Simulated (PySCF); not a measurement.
## A fit for the ¹⁵N shielding

GIAO B3LYP/pcSseg-1 on PBE0-D3(BJ)/def2-SVP geometries (PySCF 2.14.0 with density-fitted response routines, gas phase, non-relativistic):

| SMILES | HOMO–LUMO gap (eV) | σ(N) (ppm) |
| --- | --- | --- |
| ClB(Cl)c1cc[n+]([GaH3-])cc1 | 3.66 | -60.6 |
| FB(F)c1cc[n+]([GaH3-])cc1 | 4.07 | -58.8 |
| O=COc1cc[n+]([GaH3-])cc1 | 4.64 | -36.6 |
| COc1cc[n+]([GaH3-])cc1 | 5.19 | -18.3 |
| CSc1cc[n+]([GaH3-])cc1 | 4.63 | -43.7 |

(1) Fit σ(N) as a line in the HOMO–LUMO gap. How well does it hold?

(2) A further member, `C=Cc1cc[n+]([GaH3-])cc1`, has x = 4.25. What does the line predict, and what does the calculation give?

## Answers

(1) σ = -169.4 + 28.4 x, with x in eV; correlation +0.96, rms deviation 4.4 ppm, largest 5.5 ppm at `CSc1cc[n+]([GaH3-])cc1`. A larger gap weakens the paramagnetic term, which raises σ.

(2) The line gives -48.7 ppm; the calculation -39.3 ppm, a difference of 9.4 ppm, outside the usual scatter of the fit.

Spin–orbit effects of the fourth-row atoms are absent.

Run times: 6 timed runs behind this (B3LYP/pcSseg-1 NMR shielding; inputs of 17 to 19 atoms) took 38 to 92 s of wall time each (median 50 s), on one thread of various Arm Neoverse processors. The hosts were shared with other jobs.
